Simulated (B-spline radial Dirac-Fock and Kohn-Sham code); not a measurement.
# Kohn-Sham estimates against Dirac-Fock for the levels of Md¹²⁺

System: the Md¹²⁺ ion, [Xe] 4f14 5d10 5f7 6s2 6p2.

The density-functional columns are spherical, spin-unpolarised Dirac-Kohn-Sham results without Breit or QED terms: −ε is minus the orbital energy of the initial state and ΔSCF the difference of two total energies. The reference in the last column comes from Dirac-Fock (average of configuration) total-energy differences with a finite nucleus, the Breit interaction including its frequency dependence, and self-energy and vacuum-polarisation corrections. All numbers are from a radial B-spline solver, in eV; a selection of levels is shown. For the 1s level of heavy atoms much of the gap between ΔSCF and the reference is the Breit and QED part, -1027.9 eV here; for other levels the error of the functional can be larger.

| level | LDA −ε | LDA ΔSCF | Dirac-Fock |
| --- | --- | --- | --- |
| K (1s) | 145882.3 | 146794.1 | 145757.3 |
| L1 (2s) | 28444.0 | 28626.7 | 28633.3 |
| L2 (2p1/2) | 27579.2 | 27821.3 | 27673.7 |
| L3 (2p3/2) | 21427.5 | 21603.5 | 21591.5 |
| M1 (3s) | 7549.7 | 7608.6 | 7683.5 |
| M2 (3p1/2) | 7142.0 | 7206.2 | 7245.7 |
| M3 (3p3/2) | 5690.4 | 5743.8 | 5799.3 |
| M4 (3d3/2) | 5045.5 | 5109.5 | 5128.3 |
| M5 (3d5/2) | 4768.5 | 4829.2 | 4855.6 |
| N1 (4s) | 2181.7 | 2210.2 | 2264.8 |
| N2 (4p1/2) | 1990.4 | 2019.2 | 2060.9 |
| N3 (4p3/2) | 1593.9 | 1619.7 | 1662.7 |
| N4 (4d3/2) | 1291.1 | 1317.3 | 1344.0 |
| N5 (4d5/2) | 1221.0 | 1246.5 | 1273.7 |
| N6 (4f5/2) | 821.8 | 848.8 | 852.3 |
| N7 (4f7/2) | 802.2 | 828.8 | 833.2 |
| O1 (5s) | 668.5 | 685.0 | 704.1 |
| O2 (5p1/2) | 588.2 | 604.3 | 616.9 |
| O3 (5p3/2) | 482.0 | 496.8 | 512.4 |
| O4 (5d3/2) | 362.9 | 377.0 | 381.4 |
| O5 (5d5/2) | 346.7 | 360.4 | 365.4 |
| O6,7 (5f) | 207.8 | 219.9 | 217.2 |
| P1 (6s) | 253.0 | 263.0 | 259.4 |
| P2,3 (6p) | 206.1 | 215.0 | 212.3 |

Values without a named source are computed, but for edge energies of neutral atoms, which are taken from tables.
